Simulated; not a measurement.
The numbers below are computed, except where a source is named.
Problem. All-electron atom: Ts I in [Rn] 5f14 6d10 7s2 7p5 (a chosen configuration; the ground configuration is not known). Code: a radial shooting solver on a logarithmic mesh with Libxc functionals. Model: Dirac Kohn-Sham, exchange-only LDA, spin-unpolarised, spherical densities, finite nucleus; open shells are shared between the two j in proportion to 2j + 1; Fermi nuclear charge, rms radius 6.13 fm (estimated from 0.836 A^(1/3) + 0.57 fm). Some entries of the table are withheld. Estimate them.

orbital,occ.,eigenvalue (hartree),<r^2> (bohr^2),<r> (bohr)
1s1/2,2,-7939.403,0.0001199,0.008997
2s1/2,2,-1650.277,0.001685,0.03682
2p1/2,2,-1617.342,0.001051,0.02802
2p3/2,4,-1102.489,0.002198,0.04238
3s1/2,2,-447.1117,0.01129,0.09845
3p1/2,2,-429.1064,0.009714,0.09032
3p3/2,4,-303.6428,0.01570,0.1159
3d3/2,4,(1),0.01142,0.09852
3d5/2,6,(2),0.01291,0.1053
4s1/2,2,-130.8613,(3),0.2114
4p1/2,2,-121.6084,0.04868,(4)
4p3/2,4,-85.31748,0.07245,(5)
4d3/2,4,-70.50665,0.06816,0.2432
4d5/2,6,-64.96007,0.07472,0.2550
4f5/2,6,-45.58252,0.06293,(6)
4f7/2,8,-43.92633,0.06577,(7)
5s1/2,2,-35.75397,0.1929,0.4149
5p1/2,2,-31.44508,0.1975,0.4188
5p3/2,4,-20.66455,0.2889,0.5073
5d3/2,4,-14.28711,0.3192,0.5308
5d5/2,6,-12.81677,0.3497,0.5558
6s1/2,2,-7.41906,0.7576,0.8251
6p1/2,2,-5.74510,0.8395,0.8671
5f5/2,6,-5.17890,0.4443,0.6203
5f7/2,8,-4.84235,0.4652,0.6348
6p3/2,4,-3.22494,1.306,1.081
6d3/2,4,-1.20991,1.946,1.310
6d5/2,6,-0.97944,2.222,1.398
7s1/2,2,-0.84236,4.001,1.890
7p1/2,1.66667,-0.42538,5.576,2.217
7p3/2,3.33333,-0.14655,11.86,3.205

Solution. 
(1) 3d3/2 eigenvalue (hartree): -273.4992
(2) 3d5/2 eigenvalue (hartree): -253.3752
(3) 4s1/2 <r^2> (bohr^2): 0.05075
(4) 4p1/2 <r> (bohr): 0.2061
(5) 4p3/2 <r> (bohr): 0.2523
(6) 4f5/2 <r> (bohr): 0.2338
(7) 4f7/2 <r> (bohr): 0.2392

Cost: the calculation behind this took 0.22 s (wall time) on one thread (processor not recorded).
